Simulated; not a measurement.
Program: an electronic-structure code. Geometries: PBE0-D4/def2-TZVP. ΔE: electronic, gas phase. CCSD(T)/CBS adds triple-zeta CCSD(T) − MP2 to the extrapolated MP2 energy (def2 sets, frozen cores). DFT in def2-TZVPP.

`F[B]([AlH2])[SiH3]` + `C#CCC` → `C[B](F)[AlH2]` + `C#CC[SiH3]`  (formal exchange of groups at a B–Si bond)

| level | ΔE (eV) |
| --- | --- |
| ωB97X-V | -0.78 |
| ωB97M-V | -0.85 |
| CAM-B3LYP | -0.81 |
| LC-ωPBE | -0.80 |
| RPA@PBE/def2-TZVPP | -0.72 |
| CCSD(T)/def2-TZVPP | -0.78 |
| HF/def2-QZVPP | -0.80 |
| SCS-MP2/def2-QZVPP | -0.83 |

Question: What does CCSD(T)/CBS give? (Estimate.)

Answer: Computed: -0.79 eV. The listed levels differ from it by 0.01, -0.06, -0.02, -0.01, 0.07, 0.01, -0.01, -0.04 eV.

Question: What do rigid-rotor, harmonic-oscillator terms from PBE0-D4/def2-TZVP frequencies (298.15 K, 1 bar) make of the CCSD(T)/CBS value? (Best estimate.)

Answer: the program gave: ΔZPE = -0.04 eV, ΔH = -0.83 eV, ΔS = 0 J/(mol·K), ΔG = -0.83 eV. Modes under 50 cm⁻¹ make the entropy rough.

Largest T1 diagnostic among the species: 0.015.

At CCSD(T), def2-SVP lies +0.09 eV from the extrapolated value and def2-TZVPP +0.01 eV. From PBE to PBE0 (25 % exact exchange), in def2-TZVPP and without D4, ΔE moves by −0.04 eV.

CCSD(T)/CBS has its own doubt, a few kJ/mol and more with outer-core shells, so smaller differences from it don't rank the levels.

Wall-clock times of runs on species here (9 to 10 atoms): LC-wPBE/def2-TZVPP single point (4 runs), 1.4 to 3.1 s each; wB97X-V/def2-TZVPP single point (4 runs), 3.7 to 11 s each; MP2/def2-QZVPP single point (4 runs), 11 to 22 s each; PBE0-D4/def2-TZVP vibrational analysis (4 runs), 62 s to 2.2 min each. They ran on 2 to 4 threads of AMD EPYC 9R14 or Arm Neoverse V1. The hosts were shared, so the times are rough. The program was a development build.
